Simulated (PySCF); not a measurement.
Al2Br6, singlet, at a GFN2-xTB geometry (such geometries of metal compounds can be far from the true shape); BLYP/cc-pVDZ (PySCF).

Input for PySCF:
```python
from pyscf import gto, scf, dft

mol = gto.M(
    atom='''
Al    1.766349   -0.015742   -0.034429
Al   -1.731907   -0.003355   -0.002372
Br    0.023208    1.743163   -0.035876
Br    2.719119    0.002993    1.990394
Br    2.664124   -0.041040   -2.084182
Br    0.011126   -1.761871    0.013627
Br   -2.647337    0.035334    2.039213
Br   -2.667156   -0.035588   -2.035338
''',
    basis='cc-pvdz',
    charge=0,
    spin=0,
    verbose=4,
)

mf = dft.RKS(mol)
mf.xc = 'blyp'
mf.kernel()
```

The log (banner, timings and long lists left out):

```
PySCF version 2.14.0

[INPUT] verbose = 4
[INPUT] num. atoms = 8
[INPUT] num. electrons = 236
[INPUT] charge = 0
[INPUT] spin (= nelec alpha-beta = 2S) = 0
[INPUT] symmetry False subgroup None
[INPUT] Mole.unit = angstrom
[INPUT] Symbol           X                Y                Z      unit          X                Y                Z       unit  Magmom
[INPUT]  1 Al     1.766349000000  -0.015742000000  -0.034429000000 AA    3.337915850399  -0.029748068653  -0.065061380743 Bohr   0.0
[INPUT]  2 Al    -1.731907000000  -0.003355000000  -0.002372000000 AA   -3.272829903217  -0.006340031148  -0.004482430367 Bohr   0.0
[INPUT]  3 Br     0.023208000000   1.743163000000  -0.035876000000 AA    0.043856763899   3.294100660475  -0.067795814445 Bohr   0.0
[INPUT]  4 Br     2.719119000000   0.002993000000   1.990394000000 AA    5.138390210101   0.005655950291   3.761299539978 Bohr   0.0
[INPUT]  5 Br     2.664124000000  -0.041040000000  -2.084182000000 AA    5.034464721881  -0.077554360152  -3.938533173748 Bohr   0.0
[INPUT]  6 Br     0.011126000000  -1.761871000000   0.013627000000 AA    0.021025092862  -3.329453656814   0.025751297899 Bohr   0.0
[INPUT]  7 Br    -2.647337000000   0.035334000000   2.039213000000 AA   -5.002741889428   0.066771582885   3.853554079653 Bohr   0.0
[INPUT]  8 Br    -2.667156000000  -0.035588000000  -2.035338000000 AA   -5.040194371490  -0.067251573321  -3.846231390920 Bohr   0.0

nuclear repulsion = 3348.54653141248
number of shells = 46
number of NR pGTOs = 544
number of NR cGTOs = 198
basis = cc-pvdz
ecp = {}

******** <class 'pyscf.dft.rks.RKS'> ********
method = RKS
initial guess = minao
damping factor = 0
level_shift factor = 0
DIIS = <class 'pyscf.scf.diis.CDIIS'>
diis_start_cycle = 1
diis_space = 8
diis_damp = 0
SCF conv_tol = 1e-09
SCF conv_tol_grad = None
SCF max_cycles = 50
direct_scf = True
direct_scf_tol = 1e-13
XC library pyscf.dft.libxc version 7.1.2
    S. Lehtola, C. Steigemann, M. J. T. Oliveira, and M. A. L. Marques,  SoftwareX 7, 1–5 (2018)
XC functionals = blyp
    A. D. Becke,  Phys. Rev. A 38, 3098 (1988)
    C. Lee, W. Yang, and R. G. Parr,  Phys. Rev. B 37, 785 (1988)
    B. Miehlich, A. Savin, H. Stoll, and H. Preuss,  Chem. Phys. Lett. 157, 200 (1989)
radial grids:
    Treutler-Ahlrichs [JCP 102, 346 (1995); DOI:10.1063/1.469408] (M4) radial grids

becke partition: Becke, JCP 88, 2547 (1988); DOI:10.1063/1.454033
pruning grids: <function nwchem_prune>
grids dens level: 3
symmetrized grids: False
atomic radii adjust function: <function treutler_atomic_radii_adjust>
small_rho_cutoff = 0
Set gradient conv threshold to 3.16228e-05
Initial guess from minao.
tot grids = 160904
init E= -15924.8135316808
  HOMO = -0.296010237045015  LUMO = -0.0818606796129018  gap/eV = 5.82731
cycle= 1 E= -15930.1253093373  delta_E= -5.31  |g|= 0.414  |ddm|= 2.56
  HOMO = -0.241382991875479  LUMO = -0.0963436100796734  gap/eV = 3.94672
cycle= 2 E= -15929.985500225  delta_E= 0.14  |g|= 0.774  |ddm|= 1.31
  HOMO = -0.25189413713181  LUMO = -0.069083685939306  gap/eV = 4.97453
cycle= 3 E= -15930.1864773046  delta_E= -0.201  |g|= 0.0852  |ddm|= 0.861
  HOMO = -0.26002848533431  LUMO = -0.0775388082752588  gap/eV = 4.96580
cycle= 4 E= -15930.1885779351  delta_E= -0.0021  |g|= 0.0301  |ddm|= 0.118
  HOMO = -0.258438824221455  LUMO = -0.0754418945340973  gap/eV = 4.97960
cycle= 5 E= -15930.188833333  delta_E= -0.000255  |g|= 0.00293  |ddm|= 0.0327
  HOMO = -0.258424649667218  LUMO = -0.0754213821666672  gap/eV = 4.97977
cycle= 6 E= -15930.1888354088  delta_E= -2.08e-06  |g|= 0.00128  |ddm|= 0.00416
  HOMO = -0.258478361475772  LUMO = -0.075472346463868  gap/eV = 4.97985
cycle= 7 E= -15930.1888359176  delta_E= -5.09e-07  |g|= 0.000215  |ddm|= 0.00163
  HOMO = -0.258466009071119  LUMO = -0.0754576466560577  gap/eV = 4.97991
cycle= 8 E= -15930.1888359326  delta_E= -1.5e-08  |g|= 5.56e-05  |ddm|= 0.000259
  HOMO = -0.258463970988245  LUMO = -0.0754535107379652  gap/eV = 4.97997
cycle= 9 E= -15930.1888359339  delta_E= -1.21e-09  |g|= 3.14e-06  |ddm|= 7.22e-05
  HOMO = -0.258464209621251  LUMO = -0.0754536524365708  gap/eV = 4.97997
cycle= 10 E= -15930.1888359338  delta_E= 1.82e-11  |g|= 7.09e-07  |ddm|= 4.08e-06
  HOMO = -0.258464217208864  LUMO = -0.0754536882411776  gap/eV = 4.97997
Extra cycle  E= -15930.1888359339  delta_E= -2.91e-11  |g|= 1.05e-06  |ddm|= 1.92e-06
converged SCF energy = -15930.1888359339
```
